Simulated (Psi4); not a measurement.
The Psi4 input:
```
memory 2 GB

molecule {
0 3
C     1.18220412   -0.18704546    0.00761715
N    -0.13698691    0.02812507    0.44949271
C    -1.19713933    0.18377426   -0.35550450
H     1.53745989    0.64718989   -0.61480816
H     1.83221410   -0.29239572    0.87664903
H     1.25623146   -1.08844880   -0.61795110
H    -1.93125172   -0.61564286   -0.33659213
H    -1.64613406    1.17204923   -0.36642255
}

set {
  basis sto-3g
  reference uks
}

energy('blyp')
print_variables()
```

Question: Give the number of basis functions at the level BLYP/STO-3G run with Psi4.

Answer: 20

Question: Give the dipole moment at the level BLYP/STO-3G.

Answer: 1.02 D

Question: What total energy does BLYP/STO-3G give?

Answer: -132.0644 Eh

The molecule is N-methylmethanimine in a triplet state, which is an excited state: its ground state is a closed-shell singlet. The energy and dipole moment belong to the triplet solution on which the SCF converged, which isn't shown to be the lowest triplet.
